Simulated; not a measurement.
`F[SiH2][CH2][GeH3]` + `N[SiH](F)F` → `F[SiH2]N[SiH](F)F` + `[CH3][GeH3]`  (ligand exchange at the Si–C bond)

Computed with an electronic-structure code on PBE0-D4/def2-TZVP structures; ΔE is electronic, products minus reactants. CCSD(T)/CBS adds triple-zeta CCSD(T) − MP2 to the extrapolated MP2 energy (def2 sets, frozen cores). This one scheme is used for every species. DFT in def2-TZVPP. HSE06 is defined as in plane-wave codes. For Ge outer-core shells are correlated without core-valence functions, which leaves a few kJ/mol of doubt a bond. Scalar relativity is left out up to krypton. Each species was taken in one conformer, which may not be the lowest.

```json
{"level": "revPBE-D4", "ΔE (kcal/mol)": "-14.5", "difference from CCSD(T)/CBS": "0.9"}
{"level": "r2SCAN0-D4", "ΔE (kcal/mol)": "-15.6", "difference from CCSD(T)/CBS": "-0.2"}
{"level": "HSE06-D4", "ΔE (kcal/mol)": "-14.7", "difference from CCSD(T)/CBS": "0.7"}
{"level": "r2SCAN", "ΔE (kcal/mol)": "-15.5", "difference from CCSD(T)/CBS": "-0.1"}
{"level": "PBE0", "ΔE (kcal/mol)": "-14.7", "difference from CCSD(T)/CBS": "0.7"}
{"level": "BHLYP", "ΔE (kcal/mol)": "-16.8", "difference from CCSD(T)/CBS": "-1.4"}
{"level": "RPA@PBE/def2-TZVPP", "ΔE (kcal/mol)": "-15.9", "difference from CCSD(T)/CBS": "-0.5"}
{"level": "SCS-MP2/def2-QZVPP", "ΔE (kcal/mol)": "-16.1", "difference from CCSD(T)/CBS": "-0.7"}
{"level": "MP2/CBS(def2)", "ΔE (kcal/mol)": "-15.3", "difference from CCSD(T)/CBS": "0.1"}
{"level": "CCSD/CBS(def2)", "ΔE (kcal/mol)": "-15.5", "difference from CCSD(T)/CBS": "-0.1"}
{"level": "CCSD(T)/CBS", "ΔE (kcal/mol)": "-15.4", "difference from CCSD(T)/CBS": "0"}
```

Q: What do rigid-rotor, harmonic-oscillator terms from PBE0-D4/def2-TZVP frequencies (298.15 K, 1 bar) make of the CCSD(T)/CBS value? (Estimate.)

A: the program gave: ΔZPE = +0.5 kcal/mol, ΔH = -15.1 kcal/mol, ΔS = -17 J/(mol·K), ΔG = -13.8 kcal/mol. Modes under 50 cm⁻¹ make the entropy rough.

Largest T1 diagnostic among the species: 0.012.

Leaving LDA and LC-ωPBE aside and taking each functional with its dispersion term where it has one, the values, not all of them listed here, spread over 2.4 kcal/mol, from BHLYP-D4 to PBE-D4. In def2-TZVPP, CCSD(T) changes the Hartree–Fock value by +1.9 kcal/mol (the triples alone add +0.2 kcal/mol) and MP2 changes it by +1.9 kcal/mol.

CCSD(T)/CBS has its own doubt, a few kJ/mol and more with outer-core shells, so smaller differences from it don't rank the levels.

Wall-clock times of runs on species here (7 to 11 atoms): revPBE-D4/def2-TZVPP single point (4 runs), 1.6 to 2.6 s each on 2 to 4 threads; PBE0-D4/def2-TZVPP single point (4 runs), 2.7 to 3.8 s each on 2 to 4 threads; HSE06-D4/def2-TZVPP single point (2 runs), 3.1 to 3.2 s each on 2 to 4 threads; CCSD(T)/def2-QZVPP single point, 6 s on one NVIDIA H100 GPU, with 2 threads; PBE0-D4/def2-TZVP relaxation (4 runs), 9.5 to 51 s each on 2 to 4 threads; PBE0-D4/def2-TZVP vibrational analysis (4 runs), 71 s to 2.6 min each on 2 to 4 threads. They ran on AMD EPYC 7R13 or Arm Neoverse V1 (where recorded). Some hosts and some GPUs were shared, so the times are rough. The program was a development build.
